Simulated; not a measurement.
Program: an electronic-structure code.

Input file:

```yaml
crystal:
  periodic: [false, false, false]
  atoms:
    - { symbol: B, position_ang: [-0.4144, 0.973, 0.4283] }
    - { symbol: "N", position_ang: [0.4966, -0.5817, 0.3372] }
    - { symbol: C, position_ang: [0.2032, -1.5386, -0.7112] }
    - { symbol: O, position_ang: [-1.2558, 1.2351, -0.5933] }
    - { symbol: O, position_ang: [-0.7276, 1.1751, 1.727] }
    - { symbol: H, position_ang: [1.5757, 0.1758, 0.1369] }
    - { symbol: Cl, position_ang: [1.4927, 1.9235, -0.0121] }
    - { symbol: H, position_ang: [0.523, -1.0022, 1.2564] }
    - { symbol: H, position_ang: [0.3164, -1.0548, -1.6818] }
    - { symbol: H, position_ang: [0.893, -2.3842, -0.6643] }
    - { symbol: H, position_ang: [-0.8202, -1.912, -0.6233] }
    - { symbol: H, position_ang: [-0.9227, 1.1154, -1.4795] }
    - { symbol: H, position_ang: [-1.3597, 1.8756, 1.8797] }
magnetization:
  spin_polarized: true
basis:
  gaussian: { orbitals: STO-3G }
hamiltonian:
  xc: r2scan
  dispersion: d4
md:
  timestep: 0.5
  n_steps: 25
  ensemble: nve
  temperature: 1000.0
  initial_velocities: maxwell_boltzmann
  seed: 304739
  masses: [{ species: B, mass: 0.0 }]
```

Run as:

```bash
$ dft run input.yaml --threads 1 --pin off --max-ram 2048MiB --backend cpu --events-out ev --progress --plain --runs-dir out
```

Does this input run?

The program refused the input.

```
Error: invalid value for `md.masses[].mass`: must be finite and > 0; got 0 u
```

The r2SCAN-D4/STO-3G dynamics run behind this (13 atoms in its input) lasted 0.05 s of wall time on one thread of Intel Xeon Platinum 8375C (Ice Lake). The host was shared, and the program was a development build.
